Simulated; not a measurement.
Program: an electronic-structure code.

Input file:

```yaml
crystal:
  lattice:
    - [5.48, 0.0, 0.0]
    - [-4.11, 7.118729, 0.0]
    - [0.0, 0.0, 4.39496]
  atoms:
    - { symbol: Tc, position: [-6.497e-05, 0.00043164, -0.01102961] }
    - { symbol: Tc, position: [0.17216396, 0.22625741, 0.48983126] }
    - { symbol: Tc, position: [0.00583991, 0.3364154, -0.001085] }
    - { symbol: Tc, position: [0.14850722, 0.53442064, 0.47927638] }
    - { symbol: Tc, position: [-0.02643704, 0.6565963, 0.03350641] }
    - { symbol: Tc, position: [0.15555691, 0.89829763, 0.46431193] }
    - { symbol: Tc, position: [0.51760082, 0.02227579, 0.0223931] }
    - { symbol: Tc, position: [0.6602164, 0.22024801, 0.50297299] }
    - { symbol: Tc, position: [0.49389571, 0.33041043, 0.01203031] }
    - { symbol: Tc, position: [0.66612664, 0.55625971, 0.51273089] }
    - { symbol: Tc, position: [0.51043367, 0.65843992, 0.03720932] }
    - { symbol: Tc, position: [0.69237018, 0.90000222, 0.46829136] }
    - { symbol: Li, position: [0.33282748, 0.77835549, 0.75081765] }
basis:
  ecutwfc: 600.0
kpoints:
  mp_grid: { grid: [4, 3, 4] }
hamiltonian:
  xc: pbe
  dispersion: d3bj
scf:
  occupations: { method: gaussian, width: 0.15 }
  lower_state_search: "off"
  max_iter: 95
neb:
  images: 5
  f_tol: 0.03
  initial_path: linear
  max_iterations: 8
  optimiser: fire
  final_atoms:
    - { symbol: Tc, position: [0.00102309, -3.86e-06, 0.01072239] }
    - { symbol: Tc, position: [0.17325273, 0.22580109, 0.51026016] }
    - { symbol: Tc, position: [0.006869, 0.3359741, 0.00101571] }
    - { symbol: Tc, position: [0.14947733, 0.5340475, 0.52048989] }
    - { symbol: Tc, position: [-0.02518057, 0.65634848, -0.03360179] }
    - { symbol: Tc, position: [0.15665785, 0.89777725, 0.53511791] }
    - { symbol: Tc, position: [0.51868559, 0.021828, -0.02284139] }
    - { symbol: Tc, position: [0.66135708, 0.21987431, 0.49689896] }
    - { symbol: Tc, position: [0.49500726, 0.33005793, -0.01224677] }
    - { symbol: Tc, position: [0.66714566, 0.55583564, 0.48703108] }
    - { symbol: Tc, position: [0.51152182, 0.65792612, -0.03757891] }
    - { symbol: Tc, position: [0.69357852, 0.89958018, 0.53157982] }
  order_check: true
```

Command:

```bash
$ dft run input.yaml --threads 4 --pin off --max-ram 10240MiB --backend cpu --events-out ev --progress --plain --runs-dir out
```

Q: Does this input run?

A: The input was rejected before any iteration.

```
Error: invalid value for `neb.final_atoms`: lists 12 atoms but crystal.atoms has 13 — the final endpoint must contain the same atoms in the same order
```

Run time: the PBE-D3(BJ) path search behind this (13 atoms in its input) lasted 0.03 s of wall time on 4 threads of Intel Xeon Platinum 8259CL (Skylake/Cascade Lake). The host was shared with other jobs. The program was a development build.
